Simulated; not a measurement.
Values are calculated unless marked as measured or tabulated.
Q: Spin polarisation of the 6p4 shell in the astatine ion At+. Start: [Hg] 6p(up 2, down 2); electrons of 6p are moved from spin down to spin up, other shells keep equal spins. Level of theory: scalar-relativistic Kohn-Sham, PBE, spin-polarised, spherical densities, point nucleus (a radial shooting solver on a logarithmic mesh with Libxc functionals). Estimate the energy gained and the exchange splitting at a moment of 2 Bohr magnetons.

A: At moment 2 the spin-polarisation energy is -0.682 eV and the 6p exchange splitting 1.370 eV, that is 0.685 eV per Bohr magneton; E = -I m^2/4 would give I = 0.682 eV.

Run times: of two timed runs behind this, the shorter took 0.34 s of wall time and the longer 0.36 s, on one thread (processor not recorded).
